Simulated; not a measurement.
Gas-phase electronic energies from the program, PBE0-D4/def2-TZVP geometries. CBS: MP2 limit from def2 TZ/QZ plus the TZ coupled-cluster correction, frozen cores. DFT in def2-TZVPP. B3LYP here is the variant with VWN-RPA as its local correlation; programs differ in this. HSE06 is defined as in plane-wave codes. Each species was taken in one conformer, which may not be the lowest.

`CC(F)(F)OCF` + `OC(O)F` → `OC(F)OCF` + `CC(O)(F)F`  (substitution at a C–O bond)

```csv
level,ΔE (kJ/mol),difference from CCSD(T)/CBS
LDA (SPW92),-11.7,-2.2
PBE-D4,-11.6,-2.1
revPBE-D4,-11.1,-1.6
r2SCAN-D4,-10.5,-1.0
B97M-V,-10.3,-0.8
PBE0-D4,-11.1,-1.6
B3LYP-D4,-10.9,-1.4
r2SCANh-D4,-10.5,-1.0
r2SCAN0-D4,-10.5,-1.0
HSE06-D4,-11.1,-1.6
BHLYP-D4,-10.3,-0.8
CAM-B3LYP-D4,-10.9,-1.4
ωB97X-V,-10.5,-1.0
ωB97M-V,-10.4,-0.9
B2PLYP,-11.2,-1.7
PBE-QIDH,-10.9,-1.4
PBE,-12.2,-2.7
revPBE,-12.5,-3.0
BLYP,-12.2,-2.7
r2SCAN,-10.8,-1.3
PBE0,-11.6,-2.1
B3LYP,-11.7,-2.2
r2SCANh,-10.8,-1.3
r2SCAN0,-10.8,-1.3
BHLYP,-11.0,-1.5
CAM-B3LYP,-11.4,-1.9
LC-ωPBE,-11.8,-2.3
HF/def2-SVP,-11.2,-1.7
MP2/def2-SVP,-11.4,-1.9
CCSD/def2-SVP,-10.8,-1.3
HF/def2-TZVPP,-10.5,-1.0
MP2/def2-TZVPP,-10.4,-0.9
SCS-MP2/def2-TZVPP,-10.2,-0.7
CCSD/def2-TZVPP,-10.0,-0.5
CCSD(T)/def2-TZVPP,-9.9,-0.4
HF/def2-QZVPP,-10.2,-0.7
MP2/def2-QZVPP,-10.0,-0.5
SCS-MP2/def2-QZVPP,-9.9,-0.4
MP2/CBS(def2),-10.0,-0.5
CCSD/CBS(def2),-9.5,0.0
CCSD(T)/CBS,-9.5,0
```

Largest T1 diagnostic among the species: 0.012.

Leaving LDA and LC-ωPBE aside and taking each functional with its dispersion term where it has one, the values spread over 1.3 kJ/mol, from PBE-D4 to B97M-V.

CCSD(T)/CBS has its own doubt, a few kJ/mol and more with outer-core shells, so smaller differences from it don't rank the levels.

Wall-clock times of runs on species here (7 to 12 atoms): revPBE-D4/def2-TZVPP single point (4 runs), 1.4 to 2.9 s each; PBE0-D4/def2-TZVPP single point (4 runs), 2.1 to 5.5 s each; r2SCAN-D4/def2-TZVPP single point (4 runs), 3.6 to 6.5 s each; CCSD(T)/def2-SVP single point (4 runs), 2.1 to 24 s each; PBE0-D4/def2-TZVP relaxation (4 runs), 15 to 49 s each; CCSD(T)/def2-TZVPP single point (4 runs), 44 s to 13 min each. They ran on 2 to 4 threads of Arm Neoverse V1 or Arm Neoverse V2. The hosts were shared with other jobs. The program was a development build.
